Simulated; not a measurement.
All-electron atom: Ds in [Rn] 5f14 6d8.75 7s1.25 (fractional occupations, a model configuration). Method: scalar-relativistic Kohn-Sham, B86b exchange with PBE correlation, spin-polarised, spherical densities, point nucleus; open shells are filled with parallel spins first (spin-orbit coupling, left out, can overturn this in heavy ions); computed with a radial shooting solver on a logarithmic mesh with Libxc functionals.

Unscreened Slater integrals over Kohn-Sham orbitals (eV). They are taken over the spin-up orbitals.

| integral | value |
|---|---|
| F0(6d,6d) | 12.840 |
| F2(6d,6d) | 6.6465 |
| F4(6d,6d) | 4.3841 |
| F0(6d,7s) | 10.589 |
| G2(6d,7s) | 3.9202 |
| F0(6d,6p) | 15.205 |
| F2(6d,6p) | 7.1425 |
| G1(6d,6p) | 7.8214 |
| G3(6d,6p) | 4.8985 |
| F0(7s,7s) | 9.4366 |
| F0(7s,6p) | 11.606 |
| G1(7s,6p) | 1.2765 |
| F0(6p,6p) | 19.886 |
| F2(6p,6p) | 10.884 |

Derived for the open shells (J is the average intra-shell exchange parameter used in DFT+U). 6d: Racah B = F2/49 - 5 F4/441 = 0.08594 eV, C = 35 F4/441 = 0.3479 eV, C/B = 4.05, F4/F2 = 0.660, J = (F2 + F4)/14 = 0.7879 eV.

Time and hardware: the run behind this needed 0.59 s (wall time) on one thread (processor not recorded).
